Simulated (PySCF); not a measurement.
**Electric field gradients and quadrupole coupling constants**

Compound: [OsCp(CO)2(CS)]+, C₈H₅O₂OsS (charge +1 and singlet state).
Cartesian coordinates in Å at the PBE0-D3(BJ)/def2-SVP level; atoms count from 1:
```xyz
17
C8H5O2OsS angstrom
Os     0.015    0.118   -0.626
C      0.734   -1.139    1.128
C     -0.694   -1.154    1.128
C     -1.160    0.176    1.323
C     -0.008    1.024    1.486
C      1.149    0.216    1.370
H      1.387   -2.006    1.036
H     -1.322   -2.033    0.984
H     -2.202    0.487    1.396
H     -0.024    2.096    1.684
H      2.180    0.563    1.450
C      1.593    0.304   -1.710
O      2.553    0.407   -2.306
C     -0.811    1.608   -1.518
O     -1.318    2.502   -1.998
C     -0.736   -1.079   -1.905
S     -1.366   -2.090   -2.863
```

Field gradients from the PBE0/pcSseg-1 (def2-TZVP on Os) density (PySCF, non-relativistic but for the core potentials past Kr), principal values in atomic units, ordered |Vxx| ≤ |Vyy| ≤ |Vzz|:

| atom | Vxx | Vyy | Vzz |
| --- | --- | --- | --- |
| O13 | 0.0524 | 0.2201 | -0.2725 |
| O15 | 0.0462 | 0.2254 | -0.2716 |
| S17 | 0.0922 | 0.1669 | -0.2591 |

Q: Find the asymmetry η = (Vxx − Vyy)/Vzz and the couplings χ = eQV/h (234.96 MHz × Q in barn × V in au), with Q(17O) = −0.0256 b, Q(33S) = −0.0678 b.

A: 
| atom | environment | nucleus | η | χzz (MHz) | χxx (MHz) | χyy (MHz) |
| --- | --- | --- | --- | --- | --- | --- |
| O13 | oxygen bonded to C | 17O | 0.62 | 1.639 | -0.315 | -1.324 |
| O15 | oxygen bonded to C | 17O | 0.66 | 1.634 | -0.278 | -1.356 |
| S17 | sulfur bonded to C | 33S | 0.29 | 4.128 | -1.468 | -2.660 |

The tensor is traceless: Vxx + Vyy + Vzz = 0.

Q: What is Vzz at S17 in SI units (1 au = 9.71736 × 10²¹ V/m²)?

A: -0.2591 au = -2.518 × 10²¹ V/m².

Were the hydrogens deuterons (Q(2H) = 0.00286 b), χzz would run from 201 kHz (H11, H8 and H10) to 203 kHz (H7 and H9).

Isolated species at its PBE0-D3(BJ)/def2-SVP geometry, gas phase. Atoms past krypton carry effective core potentials; spin–orbit coupling is left out. With a basis this small, the couplings can be 20 % off.

Run time: the PBE0/pcSseg-1 Os:def2-TZVP NMR shielding run behind this (17 atoms in its input) took 99 s of wall time on one thread of Arm Neoverse V1, with a peak memory of 1.5 GiB. The host was shared with other jobs.
